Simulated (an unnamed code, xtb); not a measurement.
One start relaxed at several levels (xtb for GFN2-xTB, else the unnamed code in def2-TZVP; the unnamed code runs unrestricted): SiF3, start shape: pyramidal, angles summing to 284°.

```xyz
4

Si     0.2084     0.4418     0.4650
F     -0.1454     0.9114    -1.1267
F     -1.2149    -0.4619     0.6573
F      1.1519    -0.8913     0.0045
```
Charge 0, spin multiplicity 2.

Bonds are judged by distance (1.2 times the sum of covalent radii, 1.32 for bridging hydrogen, 1.5 where pieces are held stiffly; atoms across a flat four-ring of two O, N, S or halogen bridges, and doubly bridged s-block atoms, are not joined).

The multiplicity alone is fixed; the levels may sit in different spatial states.

| level | first stationary point | lowering from it (kcal/mol) | final structure | point group | F–Si bonds (Å) | lowest mode (cm⁻¹) | rough cost (core-s, shared machine) |
|---|---|---|---|---|---|---|---|
| GFN2-xTB | minimum | 0.0 | same bonds, pyramidal, angles summing to 313° | C3v | 1.591 | 208 | - |
| r2SCAN0 | minimum | 0.0 | same bonds, pyramidal, angles summing to 323° | C3v | 1.571 | 293 | 100 |

GFN2-xTB: This xTB method has no spin polarisation; the multiplicity only sets the occupations.
r2SCAN0: At the end point <S²> = 0.75.
